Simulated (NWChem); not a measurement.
```tsv
	SMILES	formula	geometry optimised at
A	[OH][Al]([OH])[Br]	AlH2O2Br	PBE0/def2-SVP
B	Br[SiH2]Br	SiH2Br2	PBE0/def2-SVP
C	[Br][ZrH2][Br]	ZrH2Br2	PBE0/def2-SVP
D	[Br][TiH2][Br]	TiH2Br2	PBE0/def2-SVP
```

**Question.** Rank by static isotropic polarisability, lowest first, as NWChem gives it at PBE/def2-SVPD; def2 core potentials past Kr. Flexible species stand in one conformer each, which need not be the lowest.

**Answer.** A (56.0 bohr³), B (72.8 bohr³), D (88.7 bohr³), C (94.7 bohr³)
